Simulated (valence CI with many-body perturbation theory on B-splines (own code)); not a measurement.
Valence orbitals of Hs⁹²⁺

Method: relativistic CI+MBPT: six valence electrons over a frozen Dirac-Fock core [Ne], a basis of 9 s, 9 p, 8 d, 6 f, 3 g, 1 h functions for each j, with the one-electron correlation potential Σ1, the two-electron term Σ2, the three-electron term Σ3, Breit, model QED; selected CI, second order for the rest, scaled by the run's own slope (own B-spline code, finite nucleus).

No measured spectrum was set against this ion. As an estimate, large intervals hold to a few tenths of a per cent, small ones and those within an open d or f shell to about a per cent. Among the levels kept, up to 1500 cm⁻¹ of a level comes from second order outside the variational space, and about a tenth of that is noise between levels of different J, which matters for small intervals.

These are the spectroscopic orbitals of the CI (the correlating ones are not listed), shaped by the core and the other valence electrons. h is the expectation value of the core's Dirac-Fock operator, without the valence repulsion; Σ1 is computed up to l = 3 at one energy for each symmetry, that of its lowest orbital but kept below the first core excitation, so for empty shells it is not the orbital's own correlation shift; Breit and QED include the response of the core, and the two lowest orbitals of each symmetry also the frequency dependence of Breit exchange, which makes a step in that column.

| Orbital | h (hartree) | Σ1 (cm⁻¹) | Breit (cm⁻¹) | QED (cm⁻¹) | ⟨r⟩ (bohr) |
| --- | --- | --- | --- | --- | --- |
| 3s1/2 | -679.15 | -9813 | 209394 | 181887 | 0.1081 |
| 4s1/2 | -362.08 | -3230 | 77551 | 70792 | 0.2060 |
| 5s1/2 | -223.78 | -1467 | 35965 | 34067 | 0.3367 |
| 6s1/2 | -151.68 | -795 | 19799 | 18937 | 0.4994 |
| 3p1/2 | -668.32 | -13605 | 353442 | 45056 | 0.09980 |
| 4p1/2 | -357.67 | -4492 | 131496 | 17285 | 0.1988 |
| 5p1/2 | -221.61 | -2057 | 60099 | 8333 | 0.3305 |
| 6p1/2 | -150.46 | -1119 | 33149 | 4640 | 0.4941 |
| 3p3/2 | -575.2 | -8256 | 134665 | 42545 | 0.1187 |
| 4p3/2 | -319.78 | -3038 | 53640 | 17395 | 0.2244 |
| 5p3/2 | -202.72 | -1459 | 32184 | 8692 | 0.3628 |
| 6p3/2 | -139.75 | -816 | 18245 | 4954 | 0.5331 |
| 3d3/2 | -563.91 | -11555 | 130699 | -615 | 0.1001 |
| 4d3/2 | -315.43 | -3420 | 49375 | 504 | 0.2075 |
| 5d3/2 | -200.59 | -1550 | 23934 | 404 | 0.3471 |
| 3d5/2 | -546.11 | -8253 | 61032 | 6910 | 0.1053 |
| 4d5/2 | -307.76 | -2403 | 22147 | 3449 | 0.2140 |
| 5d5/2 | -196.65 | -1091 | 11246 | 1869 | 0.3550 |
| 4f5/2 | -305.65 | -2439 | 4549 | -971 | 0.1850 |
| 5f5/2 | -195.58 | -1208 | 3162 | -481 | 0.3270 |
| 4f7/2 | -302.31 | -2125 | 1711 | 727 | 0.1883 |
| 5f7/2 | -193.86 | -1039 | 1167 | 387 | 0.3307 |
| 5g7/2 | -193.61 |  | 98.0 | -277 | 0.2901 |
| 5g9/2 | -192.62 |  | 30.3 | 215 | 0.2925 |

Among the shells of the start configuration 3s2 3p4, Σ1 is largest in size for 3p1/2, where it is 0.0093 % of h.

Lowest root of each symmetry, sizes in configuration state functions:

```tsv
J	Parity	Roots	Reference	Variational	Second order	Change by selected CI (cm⁻¹)	Change by second order (cm⁻¹)
0	even	5	18	41144	224199	-57594	-5
1	even	8	32	58128	585045	-79231	-569
2	even	11	47	60000	1102228	-49980	-414
3	even	5	35	54404	882590	-74472	-1020
4	even	5	26	59997	1008995	-79311	-820
0	odd	4	31	45392	173071	-58259	-7
1	odd	8	81	59166	795579	-57727	-290
2	odd	7	102	55289	923889	-56849	-662
3	odd	6	95	53431	1045429	-58407	-681
4	odd	5	68	55995	995379	-55595	-603
5	odd	2	38	51449	799838	-46690	-551
```

The calculation behind this took 7.2 min on one thread of Intel Xeon at 2.3 GHz. The host was shared, so the time is rough.
